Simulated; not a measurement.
Reactions of CH5ClOSSn, SMILES `C[O][SnH]([SH])[Cl]`.

Computed with an electronic-structure code on PBE0-D4/def2-TZVP structures; ΔE is electronic, products minus reactants. CCSD(T)/CBS adds triple-zeta CCSD(T) − MP2 to the extrapolated MP2 energy (def2 sets, frozen cores). This one scheme is used for every species. DFT in def2-TZVPP. def2 core potentials past Kr. For Sn outer-core shells are correlated without core-valence functions, which leaves a few kJ/mol of doubt a bond. Scalar relativity is left out up to krypton. One conformer a species, not always the lowest.

| reaction | PBE-D4 (kJ/mol) | ωB97M-V (kJ/mol) | MP2/CBS(def2) (kJ/mol) |
| --- | --- | --- | --- |
| `C[O][SnH]([SH])[Cl]` → `[SH][SnH2][Cl]` + `C=O` | 133 | 131 | 151 |
| `C[O][SnH]([SH])[Cl]` + `SBS` → `[SH][SnH2][Cl]` + `COB(S)S` | -80 | -88 | -76 |
| `C[O][SnH]([SH])[Cl]` → `C[O][Sn][Cl]` + H₂S | 1 | 15 | 17 |
| `C[O][SnH]([SH])[Cl]` + HCl → `C[O][SnH]([Cl])[Cl]` + H₂S | -22 | -28 | -24 |
| `C[O][SnH]([SH])[Cl]` + silanol → `C[O][SnH]([Cl])[O][SiH3]` + H₂S | 30 | 21 | 22 |
| `C[O][SnH]([SH])[Cl]` + `C[CH2][Zn][CH3]` → `C[O][Sn]([CH3])([SH])[Cl]` + `C[CH2][ZnH]` | -12 | -14 | -15 |
| `C[O][SnH]([SH])[Cl]` + CH₃SH → `C[O][SnH]([Cl])[S]C` + H₂S | 1 | 3 | -1 |
| `C[O][SnH]([SH])[Cl]` + H₂ → `[SH][SnH2][Cl]` + CH₃OH | 10 | 5 | 23 |
| `C[O][SnH]([SH])[Cl]` + CH₃OH → `C[O][SnH]([SH])[O]C` + HCl | 72 | 73 | 70 |
| `C[O][SnH]([SH])[Cl]` + `C=C(C)C(C)=O` → `C[O][SnH]([CH3])[SH]` + `C=C(C)C(=O)Cl` | 93 | 109 | 106 |

Q: Give the CCSD(T)/CBS values in the same order. (Estimate.)

A: The calculation gave: 139, -78, 19, -26, 17, -16, 0, 14, 68, 110 kJ/mol.

Largest T1 diagnostic: 0.017, for `C[O][Sn][Cl]`.

Wall times of runs on species here (2 to 14 atoms): PBE0-D4/def2-TZVPP single point (22 runs), 0.05 to 11 s each on 2 to 4 threads, plus one NVIDIA H100 GPU for 5 of the runs; PBE0-D4/def2-TZVP vibrational analysis (15 runs), 0.15 s to 3.1 min each on 2 to 4 threads, plus one NVIDIA H100 GPU for one of the runs. They ran on various AMD EPYC, Arm Neoverse and Intel Xeon processors (where recorded). Some hosts and some GPUs were shared, and the program was a development build.
